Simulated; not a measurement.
`FB(S)S` + `C[O][In]([OH])[O]C(C)C` → `CC(C)OB(F)S` + `C[O][In]([OH])[SH]`  (redistribution)

Program: an electronic-structure code. Geometries: PBE0-D4/def2-TZVP. ΔE: electronic, gas phase. CCSD(T)/CBS is the MP2 limit (def2-TZVPP, def2-QZVPP) plus CCSD(T) − MP2 in def2-TZVPP, frozen cores. Functionals use def2-TZVPP. Elements past krypton have def2 core potentials. For In outer-core shells are correlated without core-valence functions, which leaves a few kJ/mol of doubt a bond. One conformer a species, not always the lowest.

(1) Is it downhill or uphill in electronic energy at CCSD(T)/CBS, and by how much? (An estimate is asked.)

(2) What do these levels give: PBE-D4, ωB97X-V, SCS-MP2/def2-TZVPP, CCSD/def2-TZVPP, CCSD(T)/def2-TZVPP, HF/CBS(def2)? (Best estimate.)

Largest T1 diagnostic among the species: 0.016.

## Answers

(1) The calculation gave: Downhill: ΔE = -31.8 kcal/mol.

(2) The program gave: PBE-D4 -30.0, ωB97X-V -32.9, SCS-MP2/def2-TZVPP -32.6, CCSD/def2-TZVPP -34.0, CCSD(T)/def2-TZVPP -32.5, HF/CBS(def2) -40.9 kcal/mol.

In def2-TZVPP, CCSD(T) changes the Hartree–Fock value by +8.4 kcal/mol (the triples alone add +1.5 kcal/mol) and MP2 changes it by +8.9 kcal/mol. From PBE to PBE0 (25 % exact exchange), in def2-TZVPP and without D4, ΔE moves by −3.0 kcal/mol. The D4 term adds +1.6 kcal/mol with B3LYP and +0.8 kcal/mol with PBE0; it sums over pairs of atoms, weighted by their polarisabilities, and B3LYP, whose exchange is more repulsive, gets the larger term.

B3LYP here is the variant with VWN-RPA as its local correlation; programs differ in this.

Wall times of runs on species here (6 to 19 atoms): PBE-D4/def2-TZVPP single point (4 runs), 2.1 to 19 s each on 2 to 4 threads, plus one NVIDIA H100 GPU for 2 of the runs; PBE0-D4/def2-TZVP vibrational analysis, 71 s on 2 threads. The processor was AMD EPYC 7R13 (where recorded). Some hosts and some GPUs were shared with other jobs. The program was a development build.
